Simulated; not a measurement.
Reactions of `C[SiH](C)[SiH2]F`.

Isolated molecules relaxed with PBE0-D4/def2-TZVP; ΔE leaves out vibrations. CCSD(T)/CBS is the MP2 limit (def2-TZVPP, def2-QZVPP) plus CCSD(T) − MP2 in def2-TZVPP, frozen cores. This one scheme is used for every species. For Ge outer-core shells are correlated without core-valence functions, which leaves a few kJ/mol of doubt a bond. Scalar relativity is left out up to krypton. One conformer a species, not always the lowest.

(1) Order these by ΔE at CCSD(T)/CBS, lowest first. (An estimate is asked.)
A. `C[SiH](C)[SiH2]F` + `CO[SiH2]N` → `CO[SiH2]N[SiH2]F` + `C[SiH2]C`
B. `C[SiH](C)[SiH2]F` + `C[NH][GeH3]` → `C[N]([GeH3])[SiH2]F` + `C[SiH2]C`
C. `C[SiH](C)[SiH2]F` + `O[SiH3]` → `F[SiH2]O[SiH3]` + `C[SiH2]C`
D. `C[SiH](C)[SiH2]F` + `BOC#N` → `BO[SiH2]F` + `C[SiH](C)C#N`
E. `C[SiH](C)[SiH2]F` + `OCO` → `OCO[SiH2]F` + `C[SiH2]C`
F. `C[SiH](C)[SiH2]F` + `[NH2][AlH2]` → `C[SiH](C)[AlH][NH2]` + `F[SiH3]`
G. `C[SiH](C)[SiH2]F` + `C=C(S)S` → `C=C(S)S[SiH2]F` + `C[SiH2]C`
H. `C[SiH](C)[SiH2]F` + `F[SiH]1C=C1` → `CC1=C[SiH]1F` + `C[SiH2][SiH2]F`

Largest T1 diagnostic: 0.016, for `BOC#N`.

Results:

(1) D (-276.9 kJ/mol), C (-141.9 kJ/mol), E (-116.7 kJ/mol), B (-96.6 kJ/mol), A (-88.5 kJ/mol), G (-76.0 kJ/mol), F (-3.7 kJ/mol), H (+21.8 kJ/mol).

Wall times of runs on species here: PBE0-D4/def2-TZVP vibrational analysis (15 runs), 7.5 s to 6.3 min each. They ran on 2 to 4 threads of various AMD EPYC, Arm Neoverse and Intel Xeon processors (where recorded), plus one NVIDIA H100 GPU for one of the runs. Some shared hosts and GPUs; development build.
